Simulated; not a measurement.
Harmonic frequencies (cm⁻¹) at PBE0-D4/def2-TZVP from the program: 97, 119, 248, 368, 392, 580, 728, 744, 966, 1024, 1077, 1198, 1224, 1276, 1382, 1462, 1465, 1507, 1773, 3048, 3057, 3111, 3182, 3185.

Q: Which molecule is it?
A. `C#CSCN`
B. `C=NC(C)=S`
C. `[SiH3]N1BC1`
D. `CC1=NCS1`

A: B.

Wall-clock times of runs on species here: PBE0-D4/def2-TZVP vibrational analysis (4 runs), 84 s to 3.2 min each. They ran on 2 to 4 threads of Intel Xeon 6975P-C or virtual AMD Turin (where recorded). Some shared hosts; development build.
